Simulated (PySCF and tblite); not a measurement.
Values are calculated unless marked as measured or tabulated.
# Conformer ensemble of C9H14O, numbered as in [CH3:1][CH2:2][C@H:3]1[C:4](=[O:5])[C@H:6]2[CH2:7][CH2:8][C@@H:9]1[CH2:10]2

Search: ETKDG and KDG, MMFF94s, GFN2-xTB, 60 starts; geometries at GFN2-xTB. Weights use PBE0-D3(BJ)/def2-SVP (IEF-PCM, chloroform) energies plus GFN2-xTB zero-point and thermal terms (modes under about 100 cm⁻¹ blended into free rotors). Symmetry numbers and mirror images are counted. Conformers within 3 kcal/mol (GFN2-xTB free energy) were kept, 6 at most. GIAO shieldings: wB97X-D/pcSseg-1 (IEF-PCM, chloroform). Shifts are against TMS (¹H), TMS (¹³C) at the same level; of two unlike H on one atom, a is the less shielded. Programs: PySCF with density fitting and tblite.

Torsions listed: C1–C2–C3–C9. The 5-ring runs over atoms 3–4–6–10–9. The 5-ring runs over atoms 6–7–8–9–10.

```csv
conformer,shape,symmetry,E(GFN2) kcal/mol,E(DFT) kcal/mol,G(298.15 K) kcal/mol,weight %,dipole D
1,"5-ring between envelope and twist (ring torsions 30, -53, 56, -39, 6°); 5-ring envelope (ring torsions -4, 38, -57, 54, -32°); -63°",C1,0.00,0.00,0.00,75.3,3.60
2,"5-ring between envelope and twist (ring torsions 30, -52, 56, -39, 6°); 5-ring envelope (ring torsions -3, 38, -56, 54, -33°); -165°",C1,0.09,0.60,0.67,24.5,3.57
3,"5-ring between envelope and twist (ring torsions 30, -53, 56, -39, 6°); 5-ring envelope (ring torsions -3, 38, -57, 55, -33°); 100°",C1,2.66,3.26,3.56,0.2,3.56
```

Weights (%) against temperature:

```
 T (K)     1     2    3  S(mix) cal/mol/K
   180  86.0  14.0  0.0              0.81
   230  80.8  19.2  0.0              0.98
298.15  75.3  24.5  0.2              1.13
   330  73.2  26.5  0.3              1.19
   400  69.4  29.8  0.7              1.29
```

Averaged shifts at 298.15 K. ¹H: 2.43 (H9, 1H), 2.38 (H6, 1H), 1.95 (H7a, 1H), 1.85 (H3, 1H), 1.72 (H2a, 1H), 1.65 (H8a, 1H), 1.63 (H8b, 1H), 1.60 (H10a, 1H), 1.52 (H10b, 1H), 1.31 (H7b, 1H), 1.16 (H2b, 1H), 1.08 (H1, 3H) ppm. ¹³C: 231.9 (C4), 58.2 (C3), 55.0 (C6), 41.0 (C9), 39.2 (C10), 28.0 (C7), 24.8 (C2), 24.5 (C8), 15.4 (C1) ppm.

Coordinates of conformer 1 (Å):

```xyz
24

C     2.857    0.291   -0.057
C     1.700   -0.219    0.793
C     0.541   -0.748   -0.053
C    -0.594   -1.302    0.797
O    -0.492   -2.005    1.766
C    -1.862   -0.730    0.202
C    -1.861    0.734    0.693
C    -0.768    1.396   -0.168
C    -0.207    0.224   -0.980
C    -1.482   -0.572   -1.269
H     3.215   -0.489   -0.726
H     3.682    0.602    0.579
H     2.549    1.144   -0.658
H     1.350    0.577    1.453
H     2.042   -1.037    1.430
H     0.925   -1.578   -0.659
H    -2.766   -1.282    0.445
H    -1.647    0.793    1.760
H    -2.838    1.186    0.519
H    -0.007    1.892    0.431
H    -1.198    2.141   -0.839
H     0.370    0.529   -1.852
H    -2.220   -0.005   -1.833
H    -1.298   -1.523   -1.767
```

Shifts are unscaled: against experiment ¹³C can be off by 15 ppm or more and ¹H by 0.8 ppm.

Search and properties took 5.4 min on 1 thread of Arm Neoverse V1, shared host (rough), launched as `OMP_NUM_THREADS=1 python ens_run.py task.json out`.
